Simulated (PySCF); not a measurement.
Pb(II) with different ligands

Computed with PySCF 2.14.0, PBE0, def2-SVP on the ligands, density fitting, scalar-relativistic core potentials, no spin-orbit coupling, vacuum. The metal has def2-SVP with ECP60. Each complex is relaxed within the symmetry of a template of the same shape. Distances are means of the shortest metal–ligand contacts, charges and spins Mulliken's; removal energies are rigid, with the ligand's formal charge and no counterpoise, so too large; for an anion taken off a cation in vacuum most of it is the attraction of opposite charges, and multiply charged cations can part far more cheaply with an electron moved from ligand to metal. Ligands: NC cyanide bound by N.

```tsv
complex	point group	M–first ligand (Å)	charge on M (e)	dipole (D)	HOMO–LUMO gap (eV)	removal of one first-named ligand (eV)	strongest infrared band, degenerate modes summed (cm⁻¹)	unstable modes (below −25 cm⁻¹)
Pb(SiH3)2	C2	2.736	0.25	2.11	3.23	8.51	814	0
Pb(NH2)2	C2, nearly planar	2.139	0.58	0.23	4.92	10.26	193	0
Pb(NC)2	C2v	2.201	0.99	6.96	4.19	7.69	2155	0
Pb(OH)2	C2v	2.102	0.70	4.57	5.17	10.34	–	0
PbH2	C2v	1.854	0.28	1.35	3.86	10.02	1624	0
Pb(CH3)2	C2v	2.306	0.47	0.53	3.72	9.76	432	0
```

Q: What does the calculation give for Pb(SH)2?

A: point group: C2v, M–first ligand (Å): 2.545, charge on M (e): 0.47, dipole (D): 4.32, HOMO–LUMO gap (eV): 4.43, removal of one first-named ligand (eV): 8.56, strongest infrared band, degenerate modes summed (cm⁻¹): 307, unstable modes (below −25 cm⁻¹): 0.
```xyz
5

Pb    0.0000    0.0000   -0.8250
S     1.8284   -0.1199    0.9416
H     2.8092   -0.2000    0.0135
S    -1.8284    0.1199    0.9416
H    -2.8092    0.2000    0.0135
```

Moved off a saddle point of the template and relaxed again: Pb(SiH3)2, Pb(NH2)2. One start shape was tried for each, so a minimum needn't be the lowest isomer.

Time and hardware: 28 timed runs behind this (inputs of 3 to 9 atoms) took 0.2 to 79 s of wall time each (median 13 s), on 2 threads of various Arm Neoverse and Intel Xeon processors. The hosts were shared with other jobs.
